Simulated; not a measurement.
**Nudged elastic band run: ClH$_{9}$N$_{2}$OSi**

The input (input.yaml):

```yaml
crystal:
  periodic: [false, false, false]
  atoms:
    - { symbol: Si, position_ang: [-0.604312, 0.593915, -0.860827] }
    - { symbol: Cl, position_ang: [-0.105479, -1.481043, -0.999518] }
    - { symbol: H, position_ang: [0.376045, 1.383398, -1.629193] }
    - { symbol: H, position_ang: [-1.06732, 0.889443, 0.508321] }
    - { symbol: "N", position_ang: [-2.046096, 0.843889, -1.780739] }
    - { symbol: H, position_ang: [1.396403, -0.03282, 1.332516] }
    - { symbol: "N", position_ang: [1.482167, 0.623879, 0.556155] }
    - { symbol: H, position_ang: [0.47931, -2.061168, 1.259072] }
    - { symbol: O, position_ang: [0.880905, -1.889916, 2.124417] }
    - { symbol: H, position_ang: [-2.014138, 0.808644, -2.790306] }
    - { symbol: H, position_ang: [-2.931042, 0.486174, -1.448328] }
    - { symbol: H, position_ang: [2.301609, 0.343943, 0.025332] }
    - { symbol: H, position_ang: [1.680306, 1.54052, 0.9464] }
    - { symbol: H, position_ang: [0.17164, -2.048859, 2.756599] }
basis:
  gaussian: { orbitals: def2-mTZVP }
hamiltonian:
  xc: pbe0
  dispersion: d4
neb:
  order_check: false
  images: 7
  f_tol: 0.05
  max_iterations: 60
  final_atoms:
    - { symbol: Si, position_ang: [-0.609176, 0.2971522, -0.90327802] }
    - { symbol: Cl, position_ang: [1.38932661, -2.9006229, -0.16848293] }
    - { symbol: H, position_ang: [-0.01652437, -0.31609316, -2.11963838] }
    - { symbol: H, position_ang: [-1.50728674, -0.66037047, -0.21093344] }
    - { symbol: "N", position_ang: [-1.57916172, 1.69484219, -1.17345392] }
    - { symbol: H, position_ang: [0.83282482, -0.39834887, 1.51338862] }
    - { symbol: "N", position_ang: [0.73985548, 0.72932734, 0.14274917] }
    - { symbol: H, position_ang: [1.23119101, -2.19327847, 0.99210249] }
    - { symbol: O, position_ang: [0.9746972, -1.16939493, 2.13030782] }
    - { symbol: H, position_ang: [-1.31369756, 2.40574956, -1.83934719] }
    - { symbol: H, position_ang: [-2.58340549, 1.62285054, -1.10841078] }
    - { symbol: H, position_ang: [1.6602704, 0.59777416, -0.26122987] }
    - { symbol: H, position_ang: [0.67895198, 1.66828138, 0.52104375] }
    - { symbol: H, position_ang: [0.10213237, -1.37786959, 2.48508368] }
  initial_path:
    images:
      - { positions_ang: [[-0.604312, 0.593915, -0.860827], [-0.105479, -1.481043, -0.999518], [0.376045, 1.383398, -1.629193], [-1.06732, 0.889443, 0.508321], [-2.046096, 0.843889, -1.780739], [1.396403, -0.03282, 1.332516], [1.482167, 0.623879, 0.556155], [0.47931, -2.061168, 1.259072], [0.880905, -1.889916, 2.124417], [-2.014138, 0.808644, -2.790306], [-2.931042, 0.486174, -1.448328], [2.301609, 0.343943, 0.025332], [1.680306, 1.54052, 0.9464], [0.17164, -2.048859, 2.756599]] }
      - { positions_ang: [[-0.6106622, 0.43598789, -0.88100767], [-0.00884987, -1.69266962, -0.8910899], [0.31829462, 0.98779697, -1.76311454], [-1.19897216, 0.53690762, 0.39087947], [-1.91275294, 0.97246731, -1.69206661], [1.31862669, -0.09269299, 1.33264248], [1.32437899, 0.6335574, 0.5183296], [0.60038086, -2.05116764, 1.19873802], [0.96360911, -1.74847251, 2.10569235], [-1.82046424, 1.10003008, -2.63545227], [-2.75884951, 0.80630234, -1.30350278], [2.15618758, 0.46061738, -0.00235008], [1.40063304, 1.53850541, 0.91637223], [0.22843802, -1.88717064, 2.70583071]] }
      - { positions_ang: [[-0.61701239, 0.27806079, -0.90118834], [0.08777926, -1.90429624, -0.78266181], [0.26054425, 0.59219593, -1.89703609], [-1.33062432, 0.18437223, 0.27343793], [-1.77940988, 1.10104561, -1.60339421], [1.24085038, -0.15256598, 1.33276896], [1.16659098, 0.6432358, 0.48050421], [0.72145172, -2.04116728, 1.13840403], [1.04631323, -1.60702901, 2.0869677], [-1.62679048, 1.39141616, -2.48059854], [-2.58665702, 1.12643068, -1.15867757], [2.01076616, 0.57729175, -0.03003215], [1.12096008, 1.53649082, 0.88634446], [0.28523603, -1.72548227, 2.65506241]] }
      - { positions_ang: [[-0.62336259, 0.12013368, -0.92136901], [0.18440839, -2.11592287, -0.67423371], [0.20279387, 0.1965949, -2.03095763], [-1.46227648, -0.16816315, 0.1559964], [-1.64606681, 1.22962392, -1.51472182], [1.16307407, -0.21243896, 1.33289544], [1.00880297, 0.6529142, 0.44267881], [0.84252259, -2.03116692, 1.07807005], [1.12901734, -1.46558552, 2.06824305], [-1.43311672, 1.68280224, -2.3257448], [-2.41446453, 1.44655902, -1.01385235], [1.86534474, 0.69396613, -0.05771423], [0.84128712, 1.53447623, 0.85631669], [0.34203405, -1.56379391, 2.60429412]] }
      - { positions_ang: [[-0.62971278, -0.03779342, -0.94154968], [0.28103753, -2.32754949, -0.56580562], [0.14504349, -0.19900614, -2.16487917], [-1.59392864, -0.52069853, 0.03855487], [-1.51272375, 1.35820222, -1.42604943], [1.08529776, -0.27231195, 1.33302192], [0.85101497, 0.6625926, 0.40485342], [0.96359345, -2.02116656, 1.01773606], [1.21172145, -1.32414202, 2.0495184], [-1.23944297, 1.97418832, -2.17089107], [-2.24227204, 1.76668736, -0.86902714], [1.71992332, 0.8106405, -0.08539631], [0.56161416, 1.53246164, 0.82628892], [0.39883207, -1.40210554, 2.55352583]] }
      - { positions_ang: [[-0.62457859, 0.04594299, -0.93198176], [0.5581098, -2.47081784, -0.46647495], [0.10465153, -0.22827789, -2.15356897], [-1.57226817, -0.55561652, -0.02381721], [-1.52933324, 1.44236222, -1.36290055], [1.02217952, -0.30382118, 1.3781136], [0.82322509, 0.67927629, 0.33932736], [1.03049284, -2.06419453, 1.01132767], [1.15246539, -1.28545525, 2.06971575], [-1.25800661, 2.08207863, -2.0880051], [-2.3275554, 1.73072816, -0.92887305], [1.70501009, 0.75742392, -0.1293547], [0.59094861, 1.56641658, 0.74997763], [0.32465714, -1.39604655, 2.53641529]] }
      - { positions_ang: [[-0.61944439, 0.12967939, -0.92241385], [0.83518207, -2.61408619, -0.36714427], [0.06425956, -0.25754965, -2.14225878], [-1.55060769, -0.5905345, -0.08618929], [-1.54594274, 1.52652221, -1.29975167], [0.95906129, -0.33533041, 1.42320527], [0.79543522, 0.69595997, 0.27380129], [1.09739223, -2.10722251, 1.00491928], [1.09320933, -1.24676848, 2.08991311], [-1.27657026, 2.18996894, -2.00511913], [-2.41283876, 1.69476895, -0.98871896], [1.69009686, 0.70420733, -0.17331309], [0.62028307, 1.60037151, 0.67366633], [0.25048222, -1.38998757, 2.51930475]] }
      - { positions_ang: [[-0.61431019, 0.2134158, -0.91284593], [1.11225434, -2.75735455, -0.2678136], [0.0238676, -0.2868214, -2.13094858], [-1.52894722, -0.62545248, -0.14856136], [-1.56255223, 1.6106822, -1.23660279], [0.89594305, -0.36683964, 1.46829694], [0.76764535, 0.71264366, 0.20827523], [1.16429162, -2.15025049, 0.99851088], [1.03395326, -1.2080817, 2.11011046], [-1.29513391, 2.29785925, -1.92223316], [-2.49812212, 1.65880975, -1.04856487], [1.67518363, 0.65099075, -0.21727148], [0.64961753, 1.63432644, 0.59735504], [0.1763073, -1.38392858, 2.50219421]] }
      - { positions_ang: [[-0.609176, 0.2971522, -0.90327802], [1.38932661, -2.9006229, -0.16848293], [-0.01652437, -0.31609316, -2.11963838], [-1.50728674, -0.66037047, -0.21093344], [-1.57916172, 1.69484219, -1.17345392], [0.83282482, -0.39834887, 1.51338862], [0.73985548, 0.72932734, 0.14274917], [1.23119101, -2.19327847, 0.99210249], [0.9746972, -1.16939493, 2.13030782], [-1.31369756, 2.40574956, -1.83934719], [-2.58340549, 1.62285054, -1.10841078], [1.6602704, 0.59777416, -0.26122987], [0.67895198, 1.66828138, 0.52104375], [0.10213237, -1.37786959, 2.48508368]] }
```

Launched with:

```bash
$ dft run input.yaml --threads 4 --pin off --max-ram 5120MiB --backend cpu --events-out ev --progress --plain --runs-dir out
```

Output, in part (warnings, iteration lines, the closing report on the highest movable image, with atoms numbered from 0):

```
NEB end point (image 0): max|allowed force component| = 2.318e-2 eV/Å (the criterion of neb.relax_end_points is 1.000e-2)
NEB end point (image 8): max|allowed force component| = 2.366e-2 eV/Å (the criterion of neb.relax_end_points is 1.000e-2)
NEB iter   1: max|band force component| = 4.997e0 eV/Å  barrier→ = 2.1893 eV  barrier← = 1.8160 eV  Δτ_max = 0.1993 Å  (244 SCF iters)
NEB iter   2: max|band force component| = 1.909e0 eV/Å  barrier→ = 1.0484 eV  barrier← = 0.6751 eV  Δτ_max = 0.2000 Å  (203 SCF iters)
NEB iter   3: max|band force component| = 3.593e0 eV/Å  barrier→ = 0.8600 eV  barrier← = 0.4867 eV  Δτ_max = 0.0999 Å  (209 SCF iters)
NEB iter   4: max|band force component| = 1.034e0 eV/Å  barrier→ = 0.8217 eV  barrier← = 0.4483 eV  Δτ_max = 0.2000 Å  (210 SCF iters)
NEB iter   5: max|band force component| = 3.608e0 eV/Å  barrier→ = 0.7797 eV  barrier← = 0.4064 eV  Δτ_max = 0.1012 Å  (206 SCF iters)
NEB iter   6: max|band force component| = 1.214e0 eV/Å  barrier→ = 0.6392 eV  barrier← = 0.2658 eV  Δτ_max = 0.2000 Å  (208 SCF iters)
NEB iter   7: max|band force component| = 1.502e0 eV/Å  barrier→ = 0.4956 eV  barrier← = 0.1222 eV  Δτ_max = 0.1013 Å  (211 SCF iters)
NEB iter   8: max|band force component| = 1.691e0 eV/Å  barrier→ = 0.5042 eV  barrier← = 0.1309 eV  Δτ_max = 0.0502 Å  (211 SCF iters)
NEB iter   9: max|band force component| = 3.932e-1 eV/Å  barrier→ = 0.5144 eV  barrier← = 0.1410 eV  CI = image 6  Δτ_max = 0.1003 Å  (206 SCF iters)
NEB iter  10: max|band force component| = 3.872e-1 eV/Å  barrier→ = 0.4984 eV  barrier← = 0.1250 eV  CI = image 6  Δτ_max = 0.1005 Å  (212 SCF iters)
NEB iter  11: max|band force component| = 4.275e-1 eV/Å  barrier→ = 0.4903 eV  barrier← = 0.1169 eV  CI = image 6  Δτ_max = 0.0501 Å  (211 SCF iters)
NEB iter  12: max|band force component| = 1.715e-1 eV/Å  barrier→ = 0.4843 eV  barrier← = 0.1110 eV  CI = image 6  Δτ_max = 0.1017 Å  (208 SCF iters)
NEB iter  13: max|band force component| = 9.019e-1 eV/Å  barrier→ = 0.4851 eV  barrier← = 0.1117 eV  CI = image 6  Δτ_max = 0.0501 Å  (202 SCF iters)
NEB iter  14: max|band force component| = 2.817e-1 eV/Å  barrier→ = 0.4818 eV  barrier← = 0.1084 eV  CI = image 6  Δτ_max = 0.0997 Å  (204 SCF iters)
NEB iter  15: max|band force component| = 2.875e-1 eV/Å  barrier→ = 0.4772 eV  barrier← = 0.1038 eV  CI = image 6  Δτ_max = 0.0504 Å  (210 SCF iters)
NEB iter  16: max|band force component| = 9.130e-2 eV/Å  barrier→ = 0.4747 eV  barrier← = 0.1014 eV  CI = image 6  Δτ_max = 0.1003 Å  (207 SCF iters)
NEB iter  17: max|band force component| = 1.117e-1 eV/Å  barrier→ = 0.4696 eV  barrier← = 0.0963 eV  CI = image 6  Δτ_max = 0.0501 Å  (211 SCF iters)
NEB iter  18: max|band force component| = 1.135e-1 eV/Å  barrier→ = 0.4655 eV  barrier← = 0.0922 eV  CI = image 6  Δτ_max = 0.0250 Å  (211 SCF iters)
NEB iter  19: max|band force component| = 5.379e-2 eV/Å  barrier→ = 0.4635 eV  barrier← = 0.0902 eV  CI = image 6  Δτ_max = 0.0502 Å  (213 SCF iters)
NEB iter  20: max|band force component| = 5.937e-2 eV/Å  barrier→ = 0.4603 eV  barrier← = 0.0869 eV  CI = image 6  Δτ_max = 0.0251 Å  (211 SCF iters)
NEB iter  21: max|band force component| = 4.937e-2 eV/Å  barrier→ = 0.4590 eV  barrier← = 0.0856 eV  CI = image 6  Δτ_max = 0.0250 Å  (207 SCF iters)
NEB iter  22: max|band force component| = 5.052e-2 eV/Å  barrier→ = 0.4580 eV  barrier← = 0.0846 eV  CI = image 6  Δτ_max = 0.0501 Å  (30 SCF iters)
NEB iter  23: max|band force component| = 1.013e-1 eV/Å  barrier→ = 0.4568 eV  barrier← = 0.0834 eV  CI = image 6  Δτ_max = 0.0251 Å  (198 SCF iters)
NEB iter  24: max|band force component| = 6.393e-2 eV/Å  barrier→ = 0.4566 eV  barrier← = 0.0832 eV  CI = image 6  Δτ_max = 0.0250 Å  (207 SCF iters)
NEB iter  25: max|band force component| = 6.594e-2 eV/Å  barrier→ = 0.4565 eV  barrier← = 0.0832 eV  CI = image 6  Δτ_max = 0.0125 Å  (194 SCF iters)
NEB iter  26: max|band force component| = 4.125e-2 eV/Å  barrier→ = 0.4565 eV  barrier← = 0.0831 eV  CI = image 6  Δτ_max = 0.0000 Å  (382 SCF iters)
Total energy: -25564.92239652 eV, -939.4935695453 hartree
Atom 0 at    -0.564608     0.183587    -0.905178 Å, force    -0.000380     0.004092     0.000956 eV/Å
Atom 1 at     1.192899    -2.567701    -0.294724 Å, force    -0.000219     0.000602     0.001181 eV/Å
Atom 2 at    -0.015255    -0.276559    -2.197084 Å, force     0.000260     0.001215     0.000322 eV/Å
Atom 3 at    -1.444777    -0.779357    -0.209703 Å, force     0.000527    -0.000115     0.000350 eV/Å
Atom 4 at    -1.487226     1.633786    -1.062390 Å, force    -0.003310    -0.005342    -0.007727 eV/Å
Atom 5 at     0.791305    -0.260488     1.332406 Å, force    -0.000848    -0.001729     0.001642 eV/Å
Atom 6 at     0.811967     0.582976     0.179357 Å, force    -0.002135    -0.001886     0.000912 eV/Å
Atom 7 at     1.055340    -1.868184     1.194225 Å, force    -0.000566    -0.001613    -0.001857 eV/Å
Atom 8 at     0.886693    -1.124166     2.027186 Å, force     0.002775     0.001508     0.002014 eV/Å
Atom 9 at    -1.321008     2.286898    -1.813745 Å, force     0.000029    -0.000656     0.002043 eV/Å
Atom 10 at    -2.459890     1.640183    -0.795785 Å, force     0.002541     0.002675     0.002587 eV/Å
Atom 11 at     1.705314     0.304034    -0.220474 Å, force     0.000266     0.001280    -0.000675 eV/Å
Atom 12 at     0.843146     1.574690     0.397246 Å, force     0.001811    -0.000029    -0.000033 eV/Å
Atom 13 at     0.006097    -1.329701     2.368566 Å, force    -0.000752    -0.000001    -0.001715 eV/Å
Dipole moment:    -0.607987     1.314316     0.253107 e Å
```

It converged. The band force fell under the threshold earlier too, but the program's further tests of the path sent the band on. The profile has 2 maxima (images 3, 6) with wells between them (image 5): this band takes more than one step, which may be the mechanism or a detour left from its start path. A vibrational analysis at the climbing image gives one clearly imaginary mode, 457i cm⁻¹: a first-order saddle point. The orbitals stay closed-shell, which can raise the energy where a bond breaks towards radicals; this wasn't checked here.

Final band (atoms are numbered from 1 in the order of the input):

```tsv
image	path coordinate (Å)	energy (kJ/mol)	Si1–Cl2 (Å)	H6–N7 (Å)	H8–O9 (Å)
0	0.00	0.0	2.14	1.02	0.97
1	1.31	13.0	2.16	1.03	0.97
2	2.62	16.0	2.21	1.03	0.98
3	3.92	16.6	2.26	1.04	0.98
4	5.23	15.6	2.41	1.04	0.98
5	6.54	6.5	2.49	1.04	0.98
6	7.83	44.0	3.32	1.43	1.13
7	8.34	36.8	3.60	1.74	1.49
8	8.85	36.0	3.84	1.78	1.55
```

The run took 11 min on 4 threads of Arm Neoverse N1, with other jobs on the host, peak memory 0.34 GiB.
